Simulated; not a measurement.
`[NH2][Ta]([OH])(=[S])[Cl]` and `[NH2][Ta]([NH2])(=[S])[Cl]` differ in one atom or group.

PBE0-D4/def2-TZVP geometries, multiplicity 1. Each molecule was computed in one conformer, which needn't be the lowest.

Elements past krypton have def2 core potentials.

```tsv
property	`[NH2][Ta]([OH])(=[S])[Cl]`
size of the dipole moment (ωB97M-V/def2-TZVPP) / D	3.48
size of the dipole moment (PBE/def2-TZVPP) / D	3.40
HOMO–LUMO gap (ωB97M-V/def2-TZVPP) / eV	10.14
LUMO energy (B3LYP/def2-TZVPP) / eV	-1.81
HOMO energy (PBE0/def2-TZVPP) / eV	-7.61
ideal-gas entropy at 298 K and 1 bar (rigid rotor, harmonic PBE0-D4/def2-TZVP) / J/(mol·K)	379
```

Task: Give the same properties after the change, and the shifts. (Best estimate.)

Result: The calculation gave: 
| property | `[NH2][Ta]([NH2])(=[S])[Cl]` | shift |
| --- | --- | --- |
| size of the dipole moment (ωB97M-V/def2-TZVPP) / D | 4.51 | 1.03 |
| size of the dipole moment (PBE/def2-TZVPP) / D | 4.38 | 0.98 |
| HOMO–LUMO gap (ωB97M-V/def2-TZVPP) / eV | 10.20 | 0.06 |
| LUMO energy (B3LYP/def2-TZVPP) / eV | -1.64 | 0.17 |
| HOMO energy (PBE0/def2-TZVPP) / eV | -7.49 | 0.12 |
| ideal-gas entropy at 298 K and 1 bar (rigid rotor, harmonic PBE0-D4/def2-TZVP) / J/(mol·K) | 385 | 6 |

With PBE0 the HOMO rises by 0.12 eV and the LUMO rises by 0.17 eV, so the gap widens by about 0.05 eV. PBE moves the HOMO by 0.11 eV and ωB97M-V by 0.10 eV. The zero-point energy changes by 31.4 kJ/mol with +3 modes. Dipoles are sizes alone; their direction can turn.

B3LYP here is the variant with VWN-RPA as its local correlation; programs differ in this.

Wall-clock times of runs on species here (8 to 9 atoms): PBE0-D4/def2-TZVPP single point (2 runs), 2.4 to 2.9 s each; B97M-V/def2-TZVPP single point (2 runs), 4.8 to 9.5 s each; wB97M-V/def2-TZVPP single point (2 runs), 7 to 12 s each; PBE0-D4/def2-TZVP relaxation (2 runs), 19 to 27 s each; PBE0-D4/def2-TZVP vibrational analysis (2 runs), 83 s to 1.8 min each. They ran on 4 threads of Arm Neoverse V2 (where recorded). Some hosts were shared, so the times are rough. The program was a development build.
